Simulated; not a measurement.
A geometry optimisation was started from the structure below. [HfH3(OH)2]−, start shape: trigonal bipyramidal, trans H/H.

```xyz
8

Hf     0.4075     0.0000     0.2198
H      0.4075     0.0000     2.3469
H      0.4075     0.0000    -1.9074
H      2.5347     0.0000     0.2198
O     -0.8368     2.1552     0.2198
H     -1.0418     2.5102    -0.6593
O     -0.8368    -2.1552     0.2198
H     -1.0418    -2.5102    -0.6593
```
Charge -1, spin multiplicity 1.

Method: PBE-D3(BJ)/def2-TZVPD with def2 ECPs, restricted.

After 39 energy evaluations the energy has fallen by 67.3 kcal/mol and the intended bonds are there, in a shape that is five-coordinate with largest angles of 147° and 124°. The end point (C2v): first-order saddle, 100i cm⁻¹. The lowest imaginary mode moves mainly H4, H2, H3. The symmetry of the start probably held the run here.
Displaced along the imaginary mode, the structure relaxes by a further 0.16 kcal/mol and now the bonds are those of the previous point, in a shape that is five-coordinate with largest angles of 146° and 136° (now against before: sorted bond angles differing by up to 22°). The end point (Cs): probably a shallow saddle point (47i cm⁻¹; another run reaches a lower structure with the same bonds). The lowest imaginary mode moves mainly H6.
A push along the imaginary mode changes the energy by only -0.01 kcal/mol: the bonds are those of the previous point, in a shape that is five-coordinate with largest angles of 147° and 135° (now against before: another conformation, H–O–Hf–O torsions 155/180° against 177/180°). The end point (C1): minimum.

Final geometry:
```xyz
8

Hf     0.1214    -0.0055     0.0032
H      0.5789     0.4705     1.8204
H      0.8875     0.3267    -1.7395
H      1.9205    -0.7029     0.2299
O     -1.0515     1.6261    -0.0666
H     -0.8893     2.5260     0.2477
O     -1.0271    -1.6444    -0.0501
H     -0.5599    -2.4962    -0.0201
```

Another start of this set ends 1.08 kcal/mol lower at this level (distorted trigonal bipyramidal, trans O/O; that end against this one: sorted bond angles differing by up to 52°; H–O–Hf–O torsions 0° against 155/180°; C2v). Spin–orbit coupling is left out, which matters for heavy atoms. Bonds are judged by distance (1.2 times the sum of covalent radii, 1.32 for bridging hydrogen, 1.5 where pieces are held stiffly; atoms across a flat four-ring of two O, N, S or halogen bridges, and doubly bridged s-block atoms, are not joined).

The first relaxation and Hessian took very roughly 3 core-minutes.
